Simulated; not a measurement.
## Si29H36 with surface Si-H replaced by Si-NH2: computed trends

6 gas-phase species were relaxed and their properties computed with PBE0-D3(BJ)/def2-SVP // PBE-D3(BJ)/def2-SVP. The level after // gave the geometry.

Orbital energies are measured against the vacuum level.

A: Si29H36 nanodot (65 atoms, charge 0, multiplicity 1)
B: Si29H35(NH2)1 nanodot, groups spread as far apart as possible (67 atoms, charge 0, multiplicity 1)
C: Si29H34(NH2)2 nanodot, groups spread as far apart as possible (69 atoms, charge 0, multiplicity 1)
D: Si29H32(NH2)4 nanodot, groups spread as far apart as possible (73 atoms, charge 0, multiplicity 1)
E: Si29H30(NH2)6 nanodot, groups spread as far apart as possible (77 atoms, charge 0, multiplicity 1)
F: Si29H27(NH2)9 nanodot, groups spread as far apart as possible (83 atoms, charge 0, multiplicity 1)

```
species  HOMO (eV)  LUMO (eV)  HOMO–LUMO gap (eV)
-------  ---------  ---------  ------------------
A            -7.17      -1.82                5.35
B            -6.75      -1.77                4.98
C            -6.62      -1.75                4.87
D            -6.54      -1.66                4.88
E            -6.24      -1.62                4.62
F            -6.06      -1.58                4.48
```

The HOMO runs from -7.17 eV (A) to -6.06 eV (F), a spread of 1.11 eV. The LUMO runs from -1.82 eV (A) to -1.58 eV (F), a spread of 0.24 eV. The HOMO–LUMO gap runs from 4.48 eV (F) to 5.35 eV (A), a spread of 0.87 eV. The vertical ionisation energy (Delta-SCF) plus ε(HOMO) averages 0.93 eV, a measure of how far orbital energies of this functional are from removal energies.

PBE-D3(BJ)/def2-SVP minus the first level at the same geometries, species by species (eV):

| species | HOMO–LUMO gap | vertical ionisation energy (Delta-SCF) |
|---|---|---|
| A | -1.57 | -0.51 |
| B | -1.72 | -0.49 |
| C | -1.70 | – |
| D | -1.69 | -0.67 |
| E | -1.73 | – |
| F | -1.72 | – |

The mean shift of the HOMO–LUMO gap is -1.69 eV. The mean shift of the vertical ionisation energy (Delta-SCF) is -0.56 eV. Orbital gaps move far more with the share of exact exchange than differences of total energies do.

Limits: lone species in the gas phase, one start for each with no search for lower structures at the DFT level, no frequency check at the DFT level, no zero-point, thermal or spin–orbit terms unless named. Members left out of the table because their bonds changed, their electronic state was unstable or doubtful, or their runs didn't finish: 1.

Codes: unnamed code.
